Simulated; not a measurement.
Ra8+, 80 electrons, occupied as [Hg].

Calculated with a radial shooting solver on a logarithmic mesh with Libxc functionals: Dirac Kohn-Sham, exchange-only PBE, spin-unpolarised, spherical densities, finite nucleus; Fermi nuclear charge, rms radius 5.7211 fm.

Energy parts (eV):
part                   energy
total              -680809.85
kinetic             814822.35
electron-nucleus  -1732918.93
Hartree             249076.13
exchange            -11789.40

Orbitals (lengths in bohr, moments of r in powers of bohr):
| orbital | occ. | eigenvalue (eV) | <r^2> |
|---|---|---|---|
| 1s1/2 | 2 | -103999.4 | 0.0002965 |
| 2s1/2 | 2 | -19173.62 | 0.004399 |
| 2p1/2 | 2 | -18479.14 | 0.003056 |
| 2p3/2 | 4 | -15403.89 | 0.004226 |
| 3s1/2 | 2 | -4827.099 | 0.02844 |
| 3p1/2 | 2 | -4508.668 | 0.02565 |
| 3p3/2 | 4 | -3808.660 | 0.03185 |
| 3d3/2 | 4 | -3290.881 | 0.02404 |
| 3d5/2 | 6 | -3145.676 | 0.02570 |
| 4s1/2 | 2 | -1255.636 | 0.1335 |
| 4p1/2 | 2 | -1113.616 | 0.1339 |
| 4p3/2 | 4 | -935.3216 | 0.1628 |
| 4d3/2 | 4 | -705.3359 | 0.1646 |
| 4d5/2 | 6 | -672.1965 | 0.1740 |
| 4f5/2 | 6 | -371.1293 | 0.1744 |
| 4f7/2 | 8 | -362.8817 | 0.1794 |
| 5s1/2 | 2 | -335.1164 | 0.5970 |
| 5p1/2 | 2 | -282.0520 | 0.6575 |
| 5p3/2 | 4 | -242.5390 | 0.7994 |
| 5d3/2 | 4 | -164.7069 | 1.045 |
| 5d5/2 | 6 | -158.9256 | 1.105 |
| 6s1/2 | 2 | -119.7058 | 2.617 |

The highest occupied level is 6s1/2 at -119.71 eV. The electron density at the nucleus is 4.435e+06 e/bohr^3. For comparison, the ionisation energy in NIST's Atomic Spectra Database is 124 eV (theoretical). In exact Kohn-Sham theory the highest level is minus the ionisation energy, but local and semilocal functionals leave it too shallow, through self-interaction and a potential that decays too fast; potentials with the right tail come closer. The density falls to 0.001 e/bohr^3 at r = 2.77 bohr. Summed over all electrons, <r^2> = 27.64 bohr^2, which gives a Langevin (diamagnetic) susceptibility term of -21.9 x 10^-6 cm^3/mol.

The calculation behind this needed 0.14 s of wall time on one thread (processor not recorded).
